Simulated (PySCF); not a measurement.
GaH6O2P, neutral, multiplicity 1. Atoms are numbered in the order given.

```xyz
10

Ga     0.4260     0.6001     0.2092
H      1.9750     0.7199    -0.0084
O     -0.4217     0.6436     1.8200
H      0.2098     0.6415     2.5614
O     -0.7246     1.0476    -1.1411
H     -1.6029     1.2397    -0.7623
P     -0.2001    -1.8442    -0.6989
H     -0.0835    -1.8804    -2.1230
H     -1.6237    -1.9560    -0.6370
H      0.0899    -3.2349    -0.4641
```
Charge 0, spin multiplicity 1.

Coordinates come from a PBE-D3(BJ)/def2-SVP optimisation. The structure was generated by enumeration; whether it is a known compound was not checked. The values are those of a single conformer.

Computed with PBE-D3(BJ)/def2-SVP run with PySCF.

Frequencies are harmonic and unscaled.

| mode | ν (cm⁻¹) | IR (km/mol) | Raman (Å⁴/amu) | depolarisation | moving atoms (share of kinetic energy) |
|---|---|---|---|---|---|
| 1 | 75 | 1.9 | 1.1 | 0.71 | O 64 %, H 16 %, P 14 % |
| 2 | 110 | 15.5 | 0.7 | 0.71 | O 44 %, H 31 %, P 19 % |
| 3 | 137 | 11.6 | 0.4 | 0.43 | P 47 %, Ga 33 %, H 18 % |
| 4 | 145 | 6.1 | 1.2 | 0.75 | H 66 %, O 25 % |
| 5 | 188 | 15.9 | 0.8 | 0.73 | O 58 %, H 28 %, Ga 14 % |
| 6 | 258 | 83.9 | 1.0 | 0.75 | H 92 % |
| 7 | 296 | 2.8 | 2.9 | 0.72 | H 81 %, P 13 % |
| 8 | 321 | 38.9 | 2.9 | 0.63 | H 80 %, O 13 % |
| 9 | 350 | 49.1 | 1.5 | 0.71 | H 89 %, P 8 % |
| 10 | 522 | 119.7 | 16.3 | 0.43 | H 94 % |
| 11 | 559 | 86.0 | 10.7 | 0.67 | H 96 % |
| 12 | 634 | 32.5 | 15.2 | 0.02 | O 85 %, Ga 12 % |
| 13 | 660 | 69.6 | 5.5 | 0.71 | O 76 %, Ga 21 % |
| 14 | 794 | 59.0 | 2.0 | 0.73 | H 91 % |
| 15 | 822 | 103.0 | 3.4 | 0.72 | H 90 %, O 8 % |
| 16 | 958 | 66.5 | 28.8 | 0.53 | H 92 % |
| 17 | 1064 | 15.6 | 35.6 | 0.73 | H 98 % |
| 18 | 1074 | 7.8 | 41.6 | 0.75 | H 98 % |
| 19 | 1939 | 137.5 | 164.4 | 0.19 | H 99 % |
| 20 | 2323 | 107.9 | 527.2 | 0.23 | H 97 % |
| 21 | 2395 | 15.8 | 165.7 | 0.29 | H 97 % |
| 22 | 2412 | 17.2 | 125.5 | 0.74 | H 97 % |
| 23 | 3722 | 39.2 | 109.1 | 0.19 | H 94 % |
| 24 | 3745 | 38.0 | 134.2 | 0.27 | H 94 % |
